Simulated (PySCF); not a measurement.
Atom-mapped SMILES (the numbers label the heavy atoms): `[CH3:1][SiH:2]([CH3:3])[n:4]1[n:5][cH:6][c:7]([SiH3:8])[n:9]1`; H(Xn) means a hydrogen on atom n.

Non-relativistic Hamiltonian, one averaged value for each set of equivalent atoms, single conformer, no solvent model. σ from GIAO-PBE0/pcSseg-1; GFN2-xTB structure; PySCF 2.14.

Scale: ¹³C (186.93 ppm), ¹H (31.72 ppm), ²⁹Si (349.16 ppm) against TMS; ¹⁵N (267.73 ppm) against NH3 (reference shieldings calculated alike).

```
      atoms  nucleus  count  Hirshfeld charge  δ (ppm)
         N4      ¹⁵N      1              0.00        ?
         C6      ¹³C      1             -0.03    149.6
      C1/C3      ¹³C      2             -0.21     -1.4
     H(Si2)       ¹H      1             -0.07     5.57
        Si8     ²⁹Si      1              0.32    -85.2
         N5      ¹⁵N      1             -0.13    375.4
     H(Si8)       ¹H      3             -0.07        ?
        Si2     ²⁹Si      1              0.43     -1.8
         C7      ¹³C      1             -0.08        ?
H(C1)/H(C3)       ¹H      6              0.05     0.61
      H(C6)       ¹H      1              0.06        ?
         N9      ¹⁵N      1             -0.12    394.8
```

Complete the table.

Results:


- C7: 141.1 ppm, substituted aromatic carbon next to a ring nitrogen
- H(C6): 8.09 ppm, hydrogen on an aromatic CH next to a ring nitrogen; ring current plus the neighbouring ring nitrogen
- H(Si8): 4.56 ppm, hydrogen on a silicon bonded to C
- N4: 295.7 ppm, pyrrole-type ring nitrogen

Shifts are as computed. Against solution values, carbons near 30 ppm lie about +3 ppm off and those near 130 ppm about +5 ppm. Of 1211 compounds with measured shifts, 218 miss one by over three times the rms of a fit or turn the order of signals round; such compounds aren't used in these exercises. Experimental scales use liquid or dissolved standards, which lie at an offset from isolated NH3 (liquid NH3: subtract about 20 ppm). Unscaled 15N shifts of sp2 nitrogen come out 20 to 40 ppm too high even then.

Cost: the PBE0/pcSseg-1 NMR shielding run behind this (20 atoms in its input) took 2 min of wall time on one thread (processor not recorded).
